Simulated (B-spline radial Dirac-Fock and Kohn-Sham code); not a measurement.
## Form factor and incoherent scattering function of Ra

System: the free radium atom in the configuration 1s2 2s2 2p6 3s2 3p6 3d10 4s2 4p6 4d10 4f14 5s2 5p6 5d10 6s2 6p6 7s1 7p1 (not the ground configuration).

Input of the calculation (task.json; shells as n, l, electrons):

```json
{"items": [{
  "Z": 88,
  "q": 0,
  "cfg": [[1, 0, 2], [2, 0, 2], [2, 1, 6], [3, 0, 2], [3, 1, 6], [3, 2, 10], [4, 0, 2], [4, 1, 6], [4, 2, 10], [4, 3, 14], [5, 0, 2], [5, 1, 6], [5, 2, 10], [6, 0, 2], [6, 1, 6], [7, 0, 1], [7, 1, 1]],
  "A": 226,
  "rrms": 5.7211,
  "do": ["scatter"],
  "s": [0.0, 0.07, 0.08, 0.1, 0.12, 0.15, 0.19, 0.24, 0.29, 0.36, 0.45, 0.55, 0.68, 0.85, 1.05, 1.3, 1.61, 2.0, 2.47, 3.06, 3.79, 4.7, 5.82],
  "pz": [0, 0.1, 0.15, 0.21, 0.31, 0.45, 0.66, 0.97, 1.4, 2.1, 3.0, 4.4, 6.4, 9.3, 14.0, 20.0, 29.0, 42.0, 62.0, 90.0, 130.0],
  "hv_scatter": [1000, 2000, 5000, 10000, 17479.3, 30000, 100000, 200000]
}]}
```

Run with: `python xray_run.py task.json out`

These are calculated numbers from a B-spline atomic structure program; the model is configuration-average Dirac-Fock orbitals. f₀ is the Fourier transform of the spherical electron density, S the Waller-Hartree incoherent function, and s = sin θ/λ. The electron scattering factor follows from the Mott-Bethe formula f_e = 0.023934 Å⁻¹·(Z − f₀)/s².

| s (Å⁻¹) | f₀ | S | f_e (Å) |
| --- | --- | --- | --- |
| 0 | 88.000 | 0.000 | – |
| 0.07 | 84.436 | 3.699 | 17.408 |
| 0.08 | 83.675 | 4.318 | 16.173 |
| 0.1 | 82.122 | 5.553 | 14.068 |
| 0.12 | 80.526 | 6.796 | 12.422 |
| 0.15 | 78.044 | 8.663 | 10.591 |
| 0.19 | 74.625 | 11.112 | 8.867 |
| 0.24 | 70.396 | 14.078 | 7.315 |
| 0.29 | 66.432 | 16.881 | 6.138 |
| 0.36 | 61.452 | 20.344 | 4.903 |
| 0.45 | 55.861 | 24.130 | 3.799 |
| 0.55 | 50.417 | 27.997 | 2.974 |
| 0.68 | 44.343 | 32.720 | 2.260 |
| 0.85 | 37.940 | 38.193 | 1.658 |
| 1.05 | 32.063 | 43.435 | 1.214 |
| 1.3 | 26.263 | 48.476 | 0.874 |
| 1.61 | 20.870 | 53.578 | 0.620 |
| 2 | 16.620 | 59.067 | 0.427 |
| 2.47 | 13.836 | 64.542 | 0.291 |
| 3.06 | 11.408 | 69.574 | 0.196 |
| 3.79 | 8.721 | 73.670 | 0.132 |
| 4.7 | 6.369 | 77.075 | 0.088 |
| 5.82 | 4.975 | 79.937 | 0.059 |

f₀ starts at the number of electrons, 88, and has fallen to half at s ≈ 0.69 Å⁻¹. The sum of ⟨r²⟩ over the electrons is 140.0 bohr². It fixes the forward electron scattering factor, f_e(0) = (a₀/3)Σ⟨r²⟩ = 24.689 Å.
